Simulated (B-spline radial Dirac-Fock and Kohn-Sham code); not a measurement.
**Radiative decay of the 2p1/2 hole in Rn⁴⁺**

System: Rn⁴⁺, [Xe] 4f14 5d10 6s2 6p2.

The run's input, task.json:

```json
{"items": [{
  "Z": 86,
  "q": 4,
  "cfg": [[1, 0, 2], [2, 0, 2], [2, 1, 6], [3, 0, 2], [3, 1, 6], [3, 2, 10], [4, 0, 2], [4, 1, 6], [4, 2, 10], [4, 3, 14], [5, 0, 2], [5, 1, 6], [5, 2, 10], [6, 0, 2], [6, 1, 2]],
  "A": 222,
  "rrms": 5.6915,
  "do": ["binding", "quiet", "decay"],
  "holes": ["K", "L1", "L2", "L3", "M1", "M2", "M3", "M4", "M5", "N1", "N2", "N3", "N4", "N5", "N6", "N7"]
}]}
```

Launch: `python xray_run.py task.json out`

The computed values come from a B-spline atomic structure program: independent-particle rates on relativistic LDA orbitals of the hole state (multipoles up to L = 3, Coulomb Auger matrix elements, transition energies from Dirac-Fock).

| line | multipole | energy (eV) | width (meV) | share (%) |
| --- | --- | --- | --- | --- |
| Lη | E1 | 12847.3 | 62.6 | 2.08 |
| L2-M3 | E2 | 13793.6 | 2.83 | 0.0939 |
| Lβ1 | E1 | 14315.7 | 2340 | 77.8 |
| Lγ5 | E1 | 16232.0 | 16.6 | 0.552 |
| L2-N3 | E2 | 16533.1 | 0.813 | 0.0270 |
| Lγ1 | E1 | 16765.5 | 496 | 16.5 |
| L2-N6 | E2 | 17100.6 | 2.53 | 0.0841 |
| L2-O1 | E1 | 17115.3 | 3.96 | 0.132 |
| Lγ6 | E1 | 17282.8 | 81.3 | 2.70 |
| L2-P1 | E1 | 17317.1 | 0.793 | 0.0263 |

The listed lines hold 100.0 % of the radiative rate. The radiative width is 3.01 eV in the length form and 3.08 eV in the velocity form; the two differ because the transition energies are not eigenvalue differences of the potential that gave the orbitals.
